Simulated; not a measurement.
Results of a calculation; reference values are marked as such.
Species: the fermium ion Fm2+. Configuration: [Xe] 4f14 5d10 5f12 6s1 6p6 7s1 (not the ground configuration).

Code: a radial shooting solver on a logarithmic mesh with Libxc functionals. Model: scalar-relativistic Kohn-Sham, exchange-only PBE, spin-unpolarised, spherical densities, finite nucleus; Fermi nuclear charge, rms radius 5.89 fm (estimated from 0.836 A^(1/3) + 0.57 fm).

Energy parts (hartree):
| part | energy |
|---|---|
| total | -34683.4785 |
| kinetic | 42381.9613 |
| electron-nucleus | -89209.0668 |
| Hartree | 12686.9349 |
| exchange | -543.3078 |

Orbitals (lengths in bohr, moments of r in powers of bohr; r(90%) holds 90 % of the orbital's charge):
| orbital | occ. | eigenvalue (hartree) | <1/r> | <r> | r(90%) |
|---|---|---|---|---|---|
| 1s | 2 | -5239.765 | 143.7 | 0.01200 | 0.0225 |
| 2s | 2 | -1013.117 | 33.95 | 0.05032 | 0.0790 |
| 2p | 6 | -814.5994 | 26.91 | 0.04811 | 0.0789 |
| 3s | 2 | -262.9229 | 12.40 | 0.1301 | 0.191 |
| 3p | 6 | -208.8462 | 10.45 | 0.1364 | 0.204 |
| 3d | 10 | -167.7981 | 9.593 | 0.1246 | 0.193 |
| 4s | 2 | -70.58619 | 5.436 | 0.2794 | 0.399 |
| 4p | 6 | -52.98294 | 4.666 | 0.3047 | 0.439 |
| 4d | 10 | -37.34454 | 4.208 | 0.3149 | 0.464 |
| 4f | 14 | -21.52620 | 3.869 | 0.3047 | 0.467 |
| 5s | 2 | -16.72784 | 2.516 | 0.5669 | 0.798 |
| 5p | 6 | -11.08272 | 2.136 | 0.6433 | 0.913 |
| 5d | 10 | -5.73198 | 1.794 | 0.7431 | 1.08 |
| 6s | 1 | -2.89456 | 1.068 | 1.243 | 1.77 |
| 6p | 6 | -1.58010 | 0.8239 | 1.568 | 2.27 |
| 5f | 12 | -0.88262 | 1.235 | 1.080 | 1.72 |
| 7s | 1 | -0.62548 | 0.3976 | 3.151 | 4.51 |
| 6d | 0 | -0.54571 | 0.5019 | 2.520 | 3.84 |
| 7p | 0 | -0.40749 | 0.2981 | 4.164 | 5.94 |

The highest occupied level is 7s at -17.020 eV. The density falls to 0.001 e/bohr^3 at r = 4.15 bohr.

Time and hardware: the run behind this took 0.2 s (wall time) on one thread (processor not recorded).
